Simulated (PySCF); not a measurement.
Ground-state electric properties of a mixed set of molecules.

All values: wB97X-D/def2-SVPD (PySCF) at GFN2-xTB geometries, gas phase, one conformer each. Core orbitals are frozen in the response; Δα² is half the sum of the squared differences of the principal polarisabilities. Dipoles and anisotropies that the point group forbids are given as zero.

Question: Rank by HOMO energy, lowest first.
A. `CCPCC(F)(F)F`
B. `O=C(Cl)/C=C/C(=O)Cl`
C. `[SiH3]Oc1nncnc1[SiH3]`
D. `C=NC=C`

Answer: B (-11.15 eV), A (-9.10 eV), C (-8.85 eV), D (-8.69 eV).

Question: Rank by mean static polarisability, lowest first.
A. `F[C@@H]1C=COC1`
B. `[SiH3]Oc1nncnc1[SiH3]`
C. `CCPCC(F)(F)F`
D. `C=CN=C`
E. `O=C(Cl)/C=C/C(=O)Cl`

Answer: D (6.91 Å³), A (7.28 Å³), C (11.31 Å³), E (12.89 Å³), B (16.13 Å³).

Question: Rank by HOMO–LUMO gap, highest first.
A. `CCPCC(F)(F)F`
B. `[SiH3]Oc1nncnc1[SiH3]`
C. `C=CN=C`
D. `F[C@@H]1C=COC1`
E. `O=C(Cl)/C=C/C(=O)Cl`

Answer: A (11.12 eV), D (10.69 eV), C (9.49 eV), E (8.94 eV), B (8.32 eV).

All values together:

| SMILES | formula | μ (D) | HOMO (eV) | LUMO (eV) | α (Å³) | Δα (Å³) | electrons | α per electron (Å³) |
| --- | --- | --- | --- | --- | --- | --- | --- | --- |
| [SiH3]Oc1nncnc1[SiH3] | C3H7N3OSi2 | 2.01 | -8.85 | -0.53 | 16.13 | 7.14 | 82 | 0.197 |
| C=CN=C | C3H5N | 1.36 | -8.69 | 0.81 | 6.91 | 3.84 | 30 | 0.230 |
| O=C(Cl)/C=C/C(=O)Cl | C4H2Cl2O2 | 0.00 | -11.15 | -2.21 | 12.89 | 10.17 | 76 | 0.170 |
| CCPCC(F)(F)F | C4H8F3P | 2.74 | -9.10 | 2.02 | 11.31 | 2.04 | 74 | 0.153 |
| F[C@@H]1C=COC1 | C4H5FO | 1.56 | -8.80 | 1.89 | 7.28 | 2.09 | 46 | 0.158 |

Conformers: `[SiH3:1][O:2][c:3]1[n:4][n:5][cH:6][n:7][c:8]1[SiH3:9]` with Si1–O2–C3–N4 0°; `[CH2:1]=[CH:2][N:3]=[CH2:4]` with C1–C2–N3–C4 52°; `[O:1]=[C:2]([Cl:3])/[CH:4]=[CH:5]/[C:6](=[O:7])[Cl:8]` with O1–C2–C4–C5 0°, C4–C5–C6–O7 0°; `[CH3:1][CH2:2][PH:3][CH2:4][C:5]([F:6])([F:7])[F:8]` with C1–C2–P3–C4 -46°, C2–P3–C4–C5 -76°.

Cost: 5 timed runs behind this (TDDFT wB97X-D/def2-SVPD; inputs of 9 to 16 atoms) needed 7.4 s to 2.8 min of wall time each (median 48 s), on one thread of Arm Neoverse N1 or Intel Xeon at 2.5 GHz (where recorded). Some hosts were shared with other jobs.
